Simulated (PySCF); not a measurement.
Compound: Ni(CS)3(CO), C₄NiOS₃ (singlet state).
Structure used (PBE0-D3(BJ)/def2-SVP), in Å, numbered top down from 1:
```xyz
9
C4NiOS3 angstrom
Ni    -0.021   -0.050   -0.010
C     -0.032   -0.051    1.780
S      0.004    0.001    3.321
C      1.670   -0.060   -0.592
S      3.138   -0.009   -1.062
C     -0.853    1.408   -0.629
S     -1.519    2.702   -1.140
C     -0.870   -1.541   -0.642
O     -1.385   -2.469   -1.051
```

Theory: PBE0-D3(BJ)/def2-SVP geometry optimisation, gas phase in PySCF 2.14.0.

(1) Which atoms are bound to Ni1, and at what distances?

(2) List the angles at Ni1.

(3) What is the shape at Ni1?

(4) What are the other bond lengths?

(5) Give some angles away from the centre.

Answers

(1) 4 atoms: C4 1.789 Å, C2 1.790 Å, C6 1.790 Å, C8 1.829 Å. The nearest atom not counted as bound is O9, at 2.97 Å.

(2) 
```csv
angle,degrees,distance of the outer atoms (Å)
C2–Ni1–C6,110.1,2.93
C2–Ni1–C8,110.0,2.96
C2–Ni1–C4,109.4,2.92
C4–Ni1–C6,109.3,2.92
C6–Ni1–C8,109.2,2.95
C4–Ni1–C8,108.8,2.94
```

(3) Tetrahedral: angles from 108.8° to 110.1°; τ4 = (360° − α − β)/141° = 0.99 with α and β the two widest (0 for a square, 1 for a tetrahedron). The Ni–C distances aren't all alike: 1.789 to 1.829 Å.

(4) C2–S3, C4–S5, C6–S7 1.542 Å; C8–O9 1.137 Å.

(5) Ni1–C2–S3 177.4°, Ni1–C8–O9 178.9°.

Charge 0, singlet. Not checked by PBE0-D3(BJ)/def2-SVP frequencies.

The run took 2.6 min on an Arm Neoverse V2 with one thread, on a shared host, and the process peaked at 0.68 GiB of memory. That covers the optimisation of the geometry.
